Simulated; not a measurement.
**Nudged elastic band run: H7PSn**

Input:

```yaml
crystal:
  periodic: [false, false, false]
  atoms:
    - { symbol: Sn, position_ang: [0.568866, -0.125343, -0.249356] }
    - { symbol: H, position_ang: [0.770405, -0.200693, 1.462041] }
    - { symbol: H, position_ang: [2.10622, 0.089384, -1.002423] }
    - { symbol: H, position_ang: [-0.45749, 1.201921, -0.64922] }
    - { symbol: H, position_ang: [-0.145708, -1.592498, -0.807493] }
    - { symbol: P, position_ang: [-3.626559, 0.149152, 1.838085] }
    - { symbol: H, position_ang: [-3.239283, -0.244162, 0.506365] }
    - { symbol: H, position_ang: [-3.386822, -1.172108, 2.360925] }
    - { symbol: H, position_ang: [-2.29013, 0.582248, 2.161278] }
basis:
  gaussian: { orbitals: def2-SVP }
hamiltonian:
  xc: pbe
neb:
  order_check: false
  images: 8
  f_tol: 0.05
  max_iterations: 60
  climbing: false
  final_atoms:
    - { symbol: Sn, position_ang: [-0.56204062, -0.23771951, -0.74109782] }
    - { symbol: H, position_ang: [-0.01269998, 0.61985629, 3.8519545] }
    - { symbol: H, position_ang: [0.96331652, -0.2355765, 0.07547141] }
    - { symbol: H, position_ang: [-0.63668837, 1.11386873, -1.81752162] }
    - { symbol: H, position_ang: [-0.71442975, -1.70119656, -1.65837931] }
    - { symbol: P, position_ang: [-2.40337906, 0.03068539, 1.00195108] }
    - { symbol: H, position_ang: [-3.43577856, -0.31480109, 0.05371608] }
    - { symbol: H, position_ang: [-2.26822218, -1.33653792, 1.44348341] }
    - { symbol: H, position_ang: [-0.63057901, 0.74932217, 3.41062427] }
  initial_path:
    images:
      - { positions_ang: [[0.568866, -0.125343, -0.249356], [0.770405, -0.200693, 1.462041], [2.10622, 0.089384, -1.002423], [-0.45749, 1.201921, -0.64922], [-0.145708, -1.592498, -0.807493], [-3.626559, 0.149152, 1.838085], [-3.239283, -0.244162, 0.506365], [-3.386822, -1.172108, 2.360925], [-2.29013, 0.582248, 2.161278]] }
      - { positions_ang: [[0.44102013, -0.09892227, -0.19670608], [0.60493756, -0.17254531, 1.59852677], [1.99921743, 0.06327897, -0.91701415], [-0.53335104, 1.25728897, -0.62335172], [-0.30670193, -1.54664914, -0.76660821], [-3.40089624, 0.12264214, 1.6295793], [-3.27761346, -0.36987692, 0.41188026], [-3.2232383, -1.00922306, 2.3339453], [-2.00387516, 0.4419076, 2.14995052]] }
      - { positions_ang: [[0.31317425, -0.07250153, -0.14405615], [0.43947012, -0.14439761, 1.73501255], [1.89221486, 0.03717394, -0.8316053], [-0.60921207, 1.31265694, -0.59748345], [-0.46769585, -1.50080028, -0.72572342], [-3.17523348, 0.09613229, 1.42107361], [-3.31594391, -0.49559183, 0.31739552], [-3.0596546, -0.84633811, 2.3069656], [-1.71762032, 0.30156721, 2.13862305]] }
      - { positions_ang: [[0.18532838, -0.0460808, -0.09140623], [0.27400268, -0.11624992, 1.87149832], [1.78521228, 0.01106891, -0.74619645], [-0.68507311, 1.36802491, -0.57161517], [-0.62868978, -1.45495142, -0.68483863], [-2.94957071, 0.06962243, 1.21256791], [-3.35427437, -0.62130675, 0.22291078], [-2.89607089, -0.68345317, 2.27998589], [-1.43136548, 0.16122681, 2.12729557]] }
      - { positions_ang: [[0.0574825, -0.01966007, -0.0387563], [0.10853524, -0.08810223, 2.00798409], [1.67820971, -0.01503612, -0.6607876], [-0.76093414, 1.42339288, -0.54574689], [-0.7896837, -1.40910257, -0.64395384], [-2.72390795, 0.04311258, 1.00406222], [-3.39260483, -0.74702166, 0.12842604], [-2.73248719, -0.52056823, 2.25300619], [-1.14511063, 0.02088641, 2.11596809]] }
      - { positions_ang: [[-0.06817379, -0.03214634, -0.09339428], [0.02152357, 0.00306992, 2.27353004], [1.55122044, -0.05114284, -0.54102156], [-0.78084507, 1.41360929, -0.67555818], [-0.85287501, -1.42118018, -0.73849677], [-2.58799907, 0.02994962, 0.91115845], [-3.41443767, -0.75487045, 0.07813172], [-2.60819832, -0.53883822, 2.15106824], [-0.96071608, 0.03945021, 2.25478435]] }
      - { positions_ang: [[-0.1916405, -0.08353964, -0.25532017], [0.01296769, 0.15726651, 2.66813615], [1.40424446, -0.09725126, -0.38689832], [-0.7448059, 1.33867415, -0.96104904], [-0.81826369, -1.49118428, -0.9684674], [-2.54184406, 0.03013356, 0.93385661], [-3.41977289, -0.64485311, 0.07202781], [-2.52320429, -0.73826314, 1.97417203], [-0.87818181, 0.2169182, 2.54374433]] }
      - { positions_ang: [[-0.3151072, -0.13493293, -0.41724605], [0.0044118, 0.3114631, 3.06274227], [1.25726848, -0.14335967, -0.23277507], [-0.70876672, 1.26373901, -1.2465399], [-0.78365238, -1.56118837, -1.19843804], [-2.49568906, 0.0303175, 0.95655476], [-3.42510811, -0.53483577, 0.0659239], [-2.43821025, -0.93768807, 1.79727582], [-0.79564754, 0.39438619, 2.83270431]] }
      - { positions_ang: [[-0.43857391, -0.18632622, -0.57917193], [-0.00414409, 0.46565969, 3.45734838], [1.1102925, -0.18946809, -0.07865183], [-0.67272755, 1.18880387, -1.53203076], [-0.74904106, -1.63119247, -1.42840867], [-2.44953406, 0.03050144, 0.97925292], [-3.43044333, -0.42481843, 0.05981999], [-2.35321622, -1.13711299, 1.62037961], [-0.71311328, 0.57185418, 3.12166429]] }
      - { positions_ang: [[-0.56204062, -0.23771951, -0.74109782], [-0.01269998, 0.61985629, 3.8519545], [0.96331652, -0.2355765, 0.07547141], [-0.63668837, 1.11386873, -1.81752162], [-0.71442975, -1.70119656, -1.65837931], [-2.40337906, 0.03068539, 1.00195108], [-3.43577856, -0.31480109, 0.05371608], [-2.26822218, -1.33653792, 1.44348341], [-0.63057901, 0.74932217, 3.41062427]] }
```

Command:

```bash
$ dft run input.yaml --threads 2 --pin off --max-ram 3072MiB --backend cpu --events-out ev --progress --plain --runs-dir out
```

Output, in part (warnings, iteration lines, the closing report on the highest movable image, with atoms numbered from 0):

```
NEB end point (image 0): max|allowed force component| = 6.453e-3 eV/Å (the criterion of neb.relax_end_points is 1.000e-2)
NEB end point (image 9): max|allowed force component| = 2.757e-2 eV/Å (the criterion of neb.relax_end_points is 1.000e-2)
NEB iter   1: max|band force component| = 6.883e0 eV/Å  barrier→ = 4.1227 eV  barrier← = 4.2558 eV  Δτ_max = 0.2000 Å  (268 SCF iters)
NEB iter   2: max|band force component| = 3.409e0 eV/Å  barrier→ = 3.3779 eV  barrier← = 3.5111 eV  Δτ_max = 0.2000 Å  (225 SCF iters)
NEB iter   3: max|band force component| = 1.828e0 eV/Å  barrier→ = 2.8711 eV  barrier← = 3.0042 eV  Δτ_max = 0.2000 Å  (208 SCF iters)
NEB iter   4: max|band force component| = 8.861e-1 eV/Å  barrier→ = 2.7064 eV  barrier← = 2.8395 eV  Δτ_max = 0.2000 Å  (200 SCF iters)
NEB iter   5: max|band force component| = 8.756e-1 eV/Å  barrier→ = 2.6507 eV  barrier← = 2.7838 eV  Δτ_max = 0.1702 Å  (204 SCF iters)
NEB iter   6: max|band force component| = 1.318e0 eV/Å  barrier→ = 2.4164 eV  barrier← = 2.5495 eV  Δτ_max = 0.0856 Å  (200 SCF iters)
NEB iter   7: max|band force component| = 1.714e0 eV/Å  barrier→ = 2.3578 eV  barrier← = 2.4910 eV  Δτ_max = 0.0430 Å  (195 SCF iters)
NEB iter   8: max|band force component| = 5.198e-1 eV/Å  barrier→ = 2.2656 eV  barrier← = 2.3987 eV  Δτ_max = 0.0861 Å  (197 SCF iters)
NEB iter   9: max|band force component| = 3.290e-1 eV/Å  barrier→ = 2.1550 eV  barrier← = 2.2881 eV  Δτ_max = 0.0863 Å  (195 SCF iters)
NEB iter  10: max|band force component| = 2.748e-1 eV/Å  barrier→ = 2.0504 eV  barrier← = 2.1835 eV  Δτ_max = 0.0858 Å  (194 SCF iters)
NEB iter  11: max|band force component| = 1.851e-1 eV/Å  barrier→ = 1.9294 eV  barrier← = 2.0625 eV  Δτ_max = 0.0860 Å  (192 SCF iters)
NEB iter  12: max|band force component| = 6.444e-1 eV/Å  barrier→ = 1.8261 eV  barrier← = 1.9593 eV  Δτ_max = 0.0428 Å  (197 SCF iters)
NEB iter  13: max|band force component| = 1.692e-1 eV/Å  barrier→ = 1.8101 eV  barrier← = 1.9432 eV  Δτ_max = 0.0858 Å  (195 SCF iters)
NEB iter  14: max|band force component| = 5.809e-1 eV/Å  barrier→ = 1.7842 eV  barrier← = 1.9174 eV  Δτ_max = 0.0428 Å  (196 SCF iters)
NEB iter  15: max|band force component| = 1.597e-1 eV/Å  barrier→ = 1.7456 eV  barrier← = 1.8788 eV  Δτ_max = 0.0858 Å  (193 SCF iters)
NEB iter  16: max|band force component| = 1.479e-1 eV/Å  barrier→ = 1.6917 eV  barrier← = 1.8249 eV  Δτ_max = 0.0429 Å  (195 SCF iters)
NEB iter  17: max|band force component| = 1.530e-1 eV/Å  barrier→ = 1.6983 eV  barrier← = 1.8314 eV  Δτ_max = 0.0214 Å  (192 SCF iters)
NEB iter  18: max|band force component| = 1.205e-1 eV/Å  barrier→ = 1.7028 eV  barrier← = 1.8359 eV  Δτ_max = 0.0214 Å  (189 SCF iters)
NEB iter  19: max|band force component| = 6.773e-2 eV/Å  barrier→ = 1.7081 eV  barrier← = 1.8412 eV  Δτ_max = 0.0428 Å  (188 SCF iters)
NEB iter  20: max|band force component| = 5.944e-2 eV/Å  barrier→ = 1.7209 eV  barrier← = 1.8540 eV  Δτ_max = 0.0428 Å  (193 SCF iters)
NEB iter  21: max|band force component| = 8.178e-2 eV/Å  barrier→ = 1.7276 eV  barrier← = 1.8607 eV  Δτ_max = 0.0214 Å  (193 SCF iters)
NEB iter  22: max|band force component| = 7.334e-2 eV/Å  barrier→ = 1.7445 eV  barrier← = 1.8776 eV  Δτ_max = 0.0214 Å  (198 SCF iters)
NEB iter  23: max|band force component| = 5.671e-2 eV/Å  barrier→ = 1.7704 eV  barrier← = 1.9036 eV  Δτ_max = 0.0214 Å  (187 SCF iters)
NEB iter  24: max|band force component| = 7.716e-2 eV/Å  barrier→ = 1.8057 eV  barrier← = 1.9388 eV  Δτ_max = 0.0214 Å  (194 SCF iters)
NEB iter  25: max|band force component| = 6.870e-2 eV/Å  barrier→ = 1.8327 eV  barrier← = 1.9658 eV  Δτ_max = 0.0428 Å  (189 SCF iters)
NEB iter  26: max|band force component| = 6.141e-2 eV/Å  barrier→ = 1.8746 eV  barrier← = 2.0078 eV  Δτ_max = 0.0429 Å  (196 SCF iters)
NEB iter  27: max|band force component| = 8.914e-2 eV/Å  barrier→ = 1.9507 eV  barrier← = 2.0838 eV  Δτ_max = 0.0214 Å  (195 SCF iters)
NEB iter  28: max|band force component| = 8.166e-2 eV/Å  barrier→ = 2.0043 eV  barrier← = 2.1374 eV  Δτ_max = 0.0214 Å  (186 SCF iters)
NEB iter  29: max|band force component| = 5.426e-2 eV/Å  barrier→ = 2.0481 eV  barrier← = 2.1812 eV  Δτ_max = 0.0214 Å  (188 SCF iters)
NEB iter  30: max|band force component| = 4.537e-2 eV/Å  barrier→ = 2.1023 eV  barrier← = 2.2355 eV  Δτ_max = 0.0000 Å  (384 SCF iters)
Total energy: -15222.61141452 eV, -559.4206512270 hartree
Atom 0 at    -0.238498     0.133955    -0.260729 Å, force    -0.658715     0.046314    -0.190997 eV/Å
Atom 1 at     0.188316    -0.370840     2.008724 Å, force    -0.050799    -0.187312     0.678585 eV/Å
Atom 2 at     1.569938    -0.029332    -0.371688 Å, force    -0.642035    -0.068548     0.634722 eV/Å
Atom 3 at    -0.412339     1.822365    -0.546476 Å, force    -0.162958     0.090295    -0.377201 eV/Å
Atom 4 at    -0.755062    -1.293311    -1.069015 Å, force    -0.106547     0.057718    -0.519000 eV/Å
Atom 5 at    -2.980964     0.009721     0.820363 Å, force    -0.044925     0.064975    -0.347565 eV/Å
Atom 6 at    -3.122525    -1.422206     0.948637 Å, force     0.224250    -0.020008    -0.100461 eV/Å
Atom 7 at    -3.348201     0.166488     2.231297 Å, force     0.591852     0.121660    -0.238140 eV/Å
Atom 8 at    -0.601165    -0.328938     1.859090 Å, force     0.849877    -0.105095     0.460058 eV/Å
Dipole moment:     0.462739    -0.057855     0.056715 e Å
```

The run converged. Beside the main top the profile has a ripple of under 15 meV (maxima at images 4, 7), which may be a very shallow well or noise. Neighbouring images differ by up to 1.9 eV, so the band resolves the path poorly. No image climbed, so the highest image needn't sit at the top of the path. The orbitals stay closed-shell, which can raise the energy where a bond breaks towards radicals; this wasn't checked here.

Final band (atoms are numbered from 1 in the order of the input):

```json
{"image": "0", "path coordinate (Å)": "0.00", "energy (kcal/mol)": "0.0", "Sn1–H2 (Å)": "1.72", "P6–H9 (Å)": "1.44", "Sn1–P6 (Å)": "4.69"}
{"image": "1", "path coordinate (Å)": "1.43", "energy (kcal/mol)": "0.1", "Sn1–H2 (Å)": "1.72", "P6–H9 (Å)": "1.44", "Sn1–P6 (Å)": "4.72"}
{"image": "2", "path coordinate (Å)": "2.85", "energy (kcal/mol)": "0.3", "Sn1–H2 (Å)": "1.73", "P6–H9 (Å)": "1.44", "Sn1–P6 (Å)": "4.42"}
{"image": "3", "path coordinate (Å)": "4.27", "energy (kcal/mol)": "5.3", "Sn1–H2 (Å)": "1.75", "P6–H9 (Å)": "1.46", "Sn1–P6 (Å)": "3.41"}
{"image": "4", "path coordinate (Å)": "5.69", "energy (kcal/mol)": "48.5", "Sn1–H2 (Å)": "2.36", "P6–H9 (Å)": "2.62", "Sn1–P6 (Å)": "2.95"}
{"image": "5", "path coordinate (Å)": "7.11", "energy (kcal/mol)": "6.9", "Sn1–H2 (Å)": "3.02", "P6–H9 (Å)": "2.96", "Sn1–P6 (Å)": "2.60"}
{"image": "6", "path coordinate (Å)": "8.53", "energy (kcal/mol)": "-2.5", "Sn1–H2 (Å)": "3.93", "P6–H9 (Å)": "3.71", "Sn1–P6 (Å)": "2.55"}
{"image": "7", "path coordinate (Å)": "9.94", "energy (kcal/mol)": "-2.2", "Sn1–H2 (Å)": "4.00", "P6–H9 (Å)": "4.23", "Sn1–P6 (Å)": "2.56"}
{"image": "8", "path coordinate (Å)": "11.36", "energy (kcal/mol)": "-2.8", "Sn1–H2 (Å)": "4.26", "P6–H9 (Å)": "3.57", "Sn1–P6 (Å)": "2.55"}
{"image": "9", "path coordinate (Å)": "12.78", "energy (kcal/mol)": "-3.1", "Sn1–H2 (Å)": "4.70", "P6–H9 (Å)": "3.08", "Sn1–P6 (Å)": "2.55"}
```

Time of the run: 4.5 min on 2 threads of Arm Neoverse V1, on a shared host, peak memory 0.12 GiB.
